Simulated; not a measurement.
One geometry of La(NMe2)3 (C6H18LaN3), several levels of theory.

```yaml
crystal:
  periodic: [false, false, false]
  atoms:
    - {symbol: La, position_ang: [0.078625, -0.005776, 0.765494]}
    - {symbol: N, position_ang: [2.259709, 0.129474, -0.031434]}
    - {symbol: C, position_ang: [3.002565, -1.107040, -0.126331]}
    - {symbol: C, position_ang: [3.025499, 1.254821, -0.514291]}
    - {symbol: H, position_ang: [3.298016, -1.370234, -1.176186]}
    - {symbol: H, position_ang: [2.401742, -1.968273, 0.254250]}
    - {symbol: H, position_ang: [3.953675, -1.098235, 0.469639]}
    - {symbol: H, position_ang: [2.439013, 2.197590, -0.445132]}
    - {symbol: H, position_ang: [3.974950, 1.416501, 0.061582]}
    - {symbol: H, position_ang: [3.332726, 1.145196, -1.587455]}
    - {symbol: N, position_ang: [-1.214163, 1.882074, 0.348702]}
    - {symbol: C, position_ang: [-0.517882, 3.145696, 0.259306]}
    - {symbol: C, position_ang: [-2.630340, 2.026897, 0.101742]}
    - {symbol: H, position_ang: [-0.600378, 3.629875, -0.749417]}
    - {symbol: H, position_ang: [0.575039, 3.018414, 0.454080]}
    - {symbol: H, position_ang: [-0.883389, 3.905720, 0.999827]}
    - {symbol: H, position_ang: [-3.150875, 1.045726, 0.165390]}
    - {symbol: H, position_ang: [-3.133046, 2.711784, 0.834693]}
    - {symbol: H, position_ang: [-2.855890, 2.444925, -0.914338]}
    - {symbol: N, position_ang: [-0.987867, -2.015506, 0.280867]}
    - {symbol: C, position_ang: [-0.461468, -3.271021, -0.201041]}
    - {symbol: C, position_ang: [-2.426596, -2.048799, 0.413837]}
    - {symbol: H, position_ang: [-0.685707, -4.131841, 0.483008]}
    - {symbol: H, position_ang: [0.644366, -3.225081, -0.312793]}
    - {symbol: H, position_ang: [-0.874064, -3.560166, -1.202879]}
    - {symbol: H, position_ang: [-2.819110, -1.071189, 0.784765]}
    - {symbol: H, position_ang: [-2.958413, -2.253216, -0.552344]}
    - {symbol: H, position_ang: [-2.786735, -2.828309, 1.136471]}
basis:
  gaussian: {orbitals: def2-TZVP, fitting: {mean_field: def2-universal-jkfit}, initial_orbitals: start.molden}
hamiltonian: {xc: {name: r2SCANh}, dispersion: d4}
scf: {omitted_lower_state_checks: [starts]}
output: {orbitals: {seedname: orbitals}}
```

The file start.molden holds the orbitals of an earlier run on this structure, at another level or in another basis.

```sh
$ dft run in.yaml --threads 2 --pin off --events-out ev --progress --plain --max-ram 22528MiB --backend cuda --devices 0, --max-vram 18GiB
```

Shortened log:

```
Functional definition: r2SCANh
1232 factors; integrals over basis functions are off by at most 4.0e-1 eV
mean field evaluation 1: about -11843.1705 eV, gradient 5.8e0 eV
mean field evaluation 2: about -11843.2194 eV, gradient 4.9e-2 eV
mean field evaluation 4: about -11843.2334 eV, gradient 7.8e-5 eV
mean field -11843.23335653 eV, -435.2307982205 hartree, gradient 2.1e-5 eV, S^2 0.000000; 0 other end points of the search recorded, 0 dependent functions left out
reference -11843.23337798 eV, -435.2307990089 hartree; 43, 43 occupied and 384, 384 virtual orbitals, 1232 factors
Total energy: -11843.43861550 eV, -435.2383413486 hartree
Checks for a lower state left out: starts
```

It took 4.2 s on 2 threads of AMD EPYC 7R13 on a shared host and a share (18 GiB) of an NVIDIA H100 80GB HBM3, peak host memory 0.94 GiB.

The first input with `gaussian: {orbitals: def2-SVP, initial_orbitals: start.molden}`, `hamiltonian: {xc: pbe0, dispersion: d4}` (abridged; 2.9 s):

```
Functional definition: PBE0
mean field -11825.14352301 eV, -434.5660091003 hartree, gradient 1.4e-5 eV, S^2 0.000000
Total energy: -11825.73583136 eV, -434.5877760309 hartree
Checks for a lower state left out: starts
```

As the first input, with `hamiltonian: {xc: pbe, dispersion: d4}`, `output: {forces: true, orbitals: {seedname: orbitals}}` (abridged; 3.7 s):

```
Functional definition: PBE
mean field -11836.33077881 eV, -434.9771331682 hartree, gradient 2.0e-5 eV, S^2 0.000000
Total energy: -11837.01723163 eV, -435.0023598438 hartree
Atom 0 force    -0.016944    -0.003622    -0.129979 eV/Å
Atom 1 force    -0.073600    -0.001749     0.044708 eV/Å
Atom 2 force     0.220244    -0.298838    -0.032451 eV/Å
Atom 3 force     0.213210     0.277998    -0.128231 eV/Å
Atom 4 force    -0.099051     0.094348     0.254536 eV/Å
Atom 5 force     0.144829     0.228608    -0.092231 eV/Å
Atom 6 force    -0.248373     0.031639    -0.134362 eV/Å
Atom 7 force     0.147729    -0.269470    -0.014302 eV/Å
Atom 8 force    -0.243737    -0.062278    -0.120499 eV/Å
Atom 9 force    -0.096555    -0.004436     0.269060 eV/Å
Atom 10 force     0.036293    -0.078906     0.028822 eV/Å
Atom 11 force     0.157830     0.341844    -0.027950 eV/Å
Atom 12 force    -0.346715     0.062472    -0.061549 eV/Å
Atom 13 force     0.000413    -0.152394     0.246295 eV/Å
Atom 14 force    -0.295003     0.017413    -0.042607 eV/Å
Atom 15 force     0.066875    -0.213021    -0.172191 eV/Å
Atom 16 force     0.165861     0.261086    -0.016020 eV/Å
Atom 17 force     0.149864    -0.164986    -0.165482 eV/Å
Atom 18 force     0.094484    -0.103569     0.250843 eV/Å
Atom 19 force     0.055116     0.078404     0.039097 eV/Å
Atom 20 force     0.116129    -0.334846    -0.124827 eV/Å
Atom 21 force    -0.372425    -0.040321     0.029185 eV/Å
Atom 22 force     0.040204     0.235529    -0.143717 eV/Å
Atom 23 force    -0.303443     0.005870     0.034702 eV/Å
Atom 24 force     0.084007     0.101529     0.245472 eV/Å
Atom 25 force     0.112053    -0.246970    -0.088285 eV/Å
Atom 26 force     0.164876     0.054018     0.221240 eV/Å
Atom 27 force     0.125830     0.184651    -0.169277 eV/Å
Dipole moment:     0.054780    -0.003183     0.526327 e Å
Checks for a lower state left out: starts
```

First input, but with `gaussian: {orbitals: def2-SVP, initial_orbitals: start.molden}`, `hamiltonian: {xc: pbe, dispersion: d4}` (abridged; 2.8 s):

```
Functional definition: PBE
mean field -11824.26984803 eV, -434.5339021372 hartree, gradient 1.6e-5 eV, S^2 0.000000
Total energy: -11824.95630138 eV, -434.5591288326 hartree
Checks for a lower state left out: starts
```

The first input with `hamiltonian: {xc: pbe0, dispersion: d4}` (abridged; 3 s):

```
Functional definition: PBE0
mean field -11836.94334016 eV, -434.9996443824 hartree, gradient 1.0e-5 eV, S^2 0.000000
Total energy: -11837.53564956 eV, -435.0214113514 hartree
Checks for a lower state left out: starts
```

Geometry: PBE-D4/def2-SVP.

In the def2 sets La takes a core potential; there is no spin–orbit coupling. Single mean-field runs in def2-TZVP are fitted with def2-universal-jkfit.
